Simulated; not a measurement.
(Cl2Ga-mu-NMe2)2 (C4H12Cl4Ga2N2), 24 atoms. Hardware: 2 threads of AMD EPYC 7R13 on a shared host and a share (18 GiB) of an NVIDIA H100 80GB HBM3.

The 6-31G sets use Cartesian d functions. Correlated methods freeze 44 core orbitals; core or outer-core shells of Ga are correlated, in sets that lack core-valence functions. Single mean-field runs in def2-TZVP are fitted with def2-universal-jkfit.

(1) How many basis functions does each of these runs have, and roughly what does it cost? r2SCAN-D4/def2-SVP, charge 1 doublet, relaxation, 11 steps; PBE0-D4/def2-TZVP, charge 1 doublet, energy, from earlier orbitals; PBE0-D4/def2-SVP, charge 0 singlet, energy, from earlier orbitals; PBE with 35 % exact exchange/def2-SVP, charge 0 singlet, energy, from earlier orbitals; PBE with 15 % exact exchange/def2-SVP, charge 0 singlet, energy, from earlier orbitals; PBE-D4/def2-TZVP, charge -1 doublet at the geometry of the charge 0 singlet, energy, from earlier orbitals; PBE-D4/def2-TZVP, charge 0 singlet, energy, from earlier orbitals; RPA@PBE/def2-TZVP, charge 0 singlet, energy, from earlier orbitals; CCSD(T)/def2-SVP, charge 0 singlet, energy, from earlier orbitals; r2SCAN-D4/def2-SVP, charge 0 singlet, relaxation, 5 steps; r2SCAN0-D4/def2-TZVP, charge 1 doublet at the geometry of the charge 0 singlet, energy, from earlier orbitals; B3LYP-D4/6-31G, charge 0 singlet, energy.

Answers

(1) Other jobs shared the machine, so times can vary by a factor of up to 3. A dash marks memory too small to be measured apart from the calling script's.

| run | functions | fitting or Cholesky vectors | wall time | peak host memory (GiB) |
| --- | --- | --- | --- | --- |
| PBE with 15 % exact exchange/def2-SVP, charge 0 singlet, energy, from earlier orbitals | 280 | 2770 | 8.5 s | 0.95 |
| PBE-D4/def2-TZVP, charge -1 doublet at the geometry of the charge 0 singlet, energy, from earlier orbitals | 502 | 1714 | 9.5 s | 1.1 |
| PBE0-D4/def2-SVP, charge 0 singlet, energy, from earlier orbitals | 280 | 2770 | 12 s | 0.95 |
| r2SCAN0-D4/def2-TZVP, charge 1 doublet at the geometry of the charge 0 singlet, energy, from earlier orbitals | 502 | 1714 | 12 s | 1.3 |
| B3LYP-D4/6-31G, charge 0 singlet, energy | 188 | 2228 | 12 s | – |
| PBE0-D4/def2-TZVP, charge 1 doublet, energy, from earlier orbitals | 502 | 1714 | 13 s | 1.1 |
| PBE with 35 % exact exchange/def2-SVP, charge 0 singlet, energy, from earlier orbitals | 280 | 2770 | 14 s | 0.95 |
| PBE-D4/def2-TZVP, charge 0 singlet, energy, from earlier orbitals | 502 | 1714 | 14 s | 0.96 |
| RPA@PBE/def2-TZVP, charge 0 singlet, energy, from earlier orbitals | 502 | 3280 | 16 s | 3 |
| CCSD(T)/def2-SVP, charge 0 singlet, energy, from earlier orbitals | 280 | 2770 | 23 s | – |
| r2SCAN-D4/def2-SVP, charge 0 singlet, relaxation, 5 steps | 280 | 3162 | 29 s | 0.96 |
| r2SCAN-D4/def2-SVP, charge 1 doublet, relaxation, 11 steps | 280 | 3162 | 57 s | 1 |
